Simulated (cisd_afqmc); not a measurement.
Input (AFQMC/CISD/cc-pV(T+d)Z; cisd_afqmc is a phaseless AFQMC code with CISD trial states that reads the integrals written by the unnamed code): A basis named .json is the Basis Set Exchange file of that set.

Unnamed-code input:
```python
import cisd_afqmc

open("ham.yaml", "w").write("""\
crystal:
  periodic: [false, false, false]
  atoms:
    - {symbol: S, position_ang: [0.05571074, 0.20201562, -0.08196868]}
    - {symbol: H, position_ang: [0.11110473, -0.97237974, 0.70493866]}
    - {symbol: H, position_ang: [0.04921338, -2.03048641, 1.32242810]}
    - {symbol: H, position_ang: [-1.05168994, -0.22938385, -0.71586785]}
basis:
  gaussian:
    orbitals: cc-pV_T+d_Z.json
magnetization: {spin_polarized: true, initial_magnetization: 1}
correlation: {method: ccsd, electrons: outside_noble_gas, hamiltonian_folder: ham}
""")
rep = cisd_afqmc.dft("ham.yaml")
e_ccsd = rep["correlation"]["coupled_cluster"]["energy"]["hartree"]
out = cisd_afqmc.run("ham", e_ccsd, trial="CISD", walkers=2000, populations=1, threads=12, dt=0.005, steps=40, early=24, settle=10, least=100,
    cut=5e-5, rank_cut=2e-4, target=0.0004, seconds=1000, seed=4, memory=62639, gpu=True)
```

Output:

```
orbitals 76, occupied [5, 4], factors 376 of 450, rank of the doubles 273 of 643
E(HF) = -399.197667
E(CCSD) on the cut factors = -399.422292, shift to the whole factors -0.000009
Energy of the trial state on the determinant = -399.422222
  tau behind 7.2 of longer steps, mean of the populations' last blocks
   2.0  -399.43238
   4.0  -399.43229
   6.0  -399.43221
   8.0  -399.43217
  10.0  -399.43199
  12.0  -399.43208
  14.0  -399.43213
  16.0  -399.43205
  18.0  -399.43175
  20.0  -399.43210
  22.0  -399.43237
blocks 100 (0 outliers left out), error by blocks joined: 1: 0.00005, 2: 0.00006, 4: 0.00006, 8: 0.00006
E(AFQMC/CISD) = -399.43211 +/- 0.00006
```
